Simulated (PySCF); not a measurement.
## (Cl2In-mu-NCS)2: computed shieldings and shifts

(Cl2In-mu-NCS)2, C2Cl4In2N2S2.

Geometry:
```csv
atom,x (Å),y (Å),z (Å)
In1,1.614,0.199,0.477
Cl2,2.310,2.278,1.234
Cl3,2.919,-1.696,0.185
N4,-0.327,-0.419,1.344
C5,-0.645,-0.669,2.495
S6,-1.053,-0.987,3.966
In7,-1.520,-0.468,-0.521
Cl8,-3.210,1.118,-0.491
Cl9,-1.656,-2.658,-1.278
N10,0.330,0.446,-1.300
C11,0.542,1.019,-2.357
S12,0.812,1.754,-3.704
```

GIAO calculations in PySCF on the PBE0-D3(BJ)/def2-SVP structure: isolated species, scalar relativity only through the core potential, equivalent atoms averaged; basis pcSseg-1 (def2-TZVP on In).

Problem. Give the isotropic shieldings (ppm) with B3LYP, PBE0.

Solution. 
| atoms | environment | B3LYP | PBE0 |
| --- | --- | --- | --- |
| Cl2/Cl3/Cl8/Cl9 | chlorine bonded to In | 924 | 951 |
| S6/S12 | sulfur bonded to C | 645 | 658 |
| N4/N10 | nitrogen bonded to C, 2 In | 113.7 | 121.2 |
| C5/C11 | carbon bonded to N, S | 4.9 | 10.4 |
| HOMO–LUMO gap (eV) | – | 4.67 | 5.13 |

Problem. And the chemical shifts, against references computed in the same way?

Solution. 
| atoms | nucleus, reference | B3LYP | PBE0 |
| --- | --- | --- | --- |
| Cl2/Cl3/Cl8/Cl9 | 35Cl, HCl | 6 | -8 |
| S6/S12 | 33S, CS2 | -160 | -162 |
| N4/N10 | 15N, NH3 | 149.9 | 144.4 |
| C5/C11 | 13C, TMS | 174.4 | 174.0 |

Problem. Which part of the shielding of Cl2/Cl3/Cl8/Cl9 depends on the functional?

Solution. Diamagnetic: B3LYP 1148, PBE0 1148 ppm; paramagnetic: B3LYP -224, PBE0 -196 ppm. The diamagnetic part, set mainly by inner electrons, hardly moves; the paramagnetic part goes with low-lying magnetically allowed excitations and carries the spread.

In is described by an effective core potential, so it has no shielding of its own here; spin–orbit effects on the atoms bonded to it, which can be large, are absent, and the values of these neighbours are rough. Experimental scales use liquid or dissolved standards, which lie at an offset from isolated NH3 (liquid NH3: subtract about 20 ppm).

Wall-clock times with 12 atoms in the input: B3LYP/pcSseg-1 In:def2-TZVP NMR shielding, 2.3 min; PBE0/pcSseg-1 In:def2-TZVP NMR shielding, 2.8 min. They ran on one thread of Arm Neoverse V1. Each time covers all that its run computed. The hosts were shared with other jobs.
